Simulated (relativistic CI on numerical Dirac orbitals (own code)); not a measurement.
What each ingredient does to the levels of No XCVI

Base calculation: Dirac-Coulomb-Breit CI, KLI orbitals optimised for each configuration, model QED (radiative potential, 1s self-energy scaled to tabulated hydrogen-like ionisation energies), unscaled Slater integrals.

CI space (outside the closed core 1s2): 2s2 2p3, 2s 2p4, 2p5, 2s2 2p2 3s, 2s2 2p2 3p, 2s2 2p2 3d, 2p4 3s, 2p4 3p, 2p4 3d, 2s 2p3 3s, 2s 2p3 3p, 2s 2p3 3d, 2s2 2p2 4s, 2s2 2p2 4p, 2s2 2p2 4d, 2s2 2p2 4f, 2s2 2p 3s2, 2s2 2p 3s 3p, 2s2 2p 3s 3d, 2s2 2p2 5s, 2s2 2p 3p2, 2s2 2p2 5p, 2s2 2p2 5d, 2s2 2p2 5f, 2s2 2p2 5g, 2s2 2p 3p 3d, 2s 2p3 4s, 2s 2p2 3s2, 2s2 2p 3d2, 2s 2p3 4p, 2s 2p3 4d, 2s 2p3 4f, 2s 2p2 3s 3p, 2s 2p2 3s 3d, 2s 2p2 3p2, 2s 2p2 3p 3d. Levels of other configurations are missing.

The lowest level and the first level of each name with at least 55 % of one term (blank where a level has no safe partner in the second run):

```tsv
Level	Base (eV)	Shift (eV)
2s2 2p3 2P°_3/2	0.0	0.0
2s2 2p3 4S°_3/2	6680.7	+74.1
2s2 2p3 2D°_5/2	6698.0	+101.8
2s2 2p3 2P°_1/2	6793.6	+65.7
2s 2p4 4P_5/2	7276.6	+30.9
2s 2p4 2S_1/2	7450.5	-0.1
2s 2p4 4P_3/2	14017.3	+84.8
2s 2p4 2D_5/2	14058.6	+117.6
2s 2p4 2P_1/2	14184.6	+84.0
2s 2p4 2D_3/2	14184.8	+98.6
2p5 2P°_3/2	14843.4	+27.4
2p5 2P°_1/2	21588.6	+100.5
2s2 2p2 3s 4P_3/2	22991.0	+106.6
2s2 2p2 3s 2D_5/2	23005.6	+131.2
```

At this charge energies of transitions that change n are usually good to better than 1 %, and those within a shell (Δn = 0) to a few per cent.

One thing was changed in a second run, which moved the levels as shown. Which?
A. configuration mixing switched off
B. only the first 3 configurations
C. QED terms removed
D. Breit term removed

D. Breit term removed. The Breit term mainly narrows fine-structure intervals, so removing it widens them.

LS names give the leading component of a level, which can be under half, so a name can repeat, a term be missing and a line seem to break the LS rules.

Run times: of two timed runs behind this, the shorter took 1.2 s of wall time and the longer 3 s, on one thread (processor not recorded).
